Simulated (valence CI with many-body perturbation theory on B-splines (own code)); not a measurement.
**Ts85+: key properties**

Level of theory: valence CI with perturbative core correlation (CI+MBPT): four valence electrons over a frozen Dirac-Fock core [Ar] 3d10, radial functions for each j: 9 s, 9 p, 8 d, 6 f, 3 g, 1 h, with the one-electron correlation potential Σ1 (screened to all orders), the two-electron term Σ2, the three-electron term Σ3, Breit, model QED; selected single and double excitations, second order for the rest, scaled by the run's own slope (own B-spline code, finite nucleus).

The last digits are not significant, and no measured levels were compared; by estimate large intervals hold to a few tenths of a per cent, small ones and those within an open d or f shell to about a per cent. The start configuration was taken from a lighter ion of the sequence.

Levels are named by their leading jj configuration (3d3/2^4 stands for four electrons in 3d with j = 3/2), which in mixed levels can hold well under half, so a name can repeat and another be missing.

Rates and lifetimes use the calculated energies. Strong lines usually hold to 10 to 20 %, long lifetimes can be off by a factor of two.

Question: What is the ground level?

Answer: (4s^2 4p1/2^2) J=0, composition 67 % 4s²4p² ³P + 33 % 4s²4p² ¹S.

Question: How well does LS coupling describe the low levels?

Answer: Among the lowest 20 levels the leading LS term, summed over configurations, holds 51 % on average. For single configurations the figures are 50 % in LS and 99 % in jj coupling. Terms mix most in the J = 2 level at 148.55 Ry, where the leading one holds 26 %.

Question: Name the longest-lived excited levels whose lifetime is computed, and their main decay.

Answer: (4s^2 4p1/2 4p3/2) J=2 at 91.76 Ry lives 278 ps, mostly by E2 to (4s^2 4p1/2^2) J=0; (4s^2 4p1/2 4p3/2) J=1 at 91.25 Ry lives 105 ps, mostly by M1 to (4s^2 4p1/2^2) J=0.

Question: What is the ionisation energy?

Answer: 8768.1 eV.

Question: Where does the other parity begin?

Answer: At (4s 4p1/2^2 4p3/2) J=2, 107.50 Ry.

Time and hardware: the calculation behind this took 38 s of wall time on one thread of Arm Neoverse V2. The host was shared with other jobs.
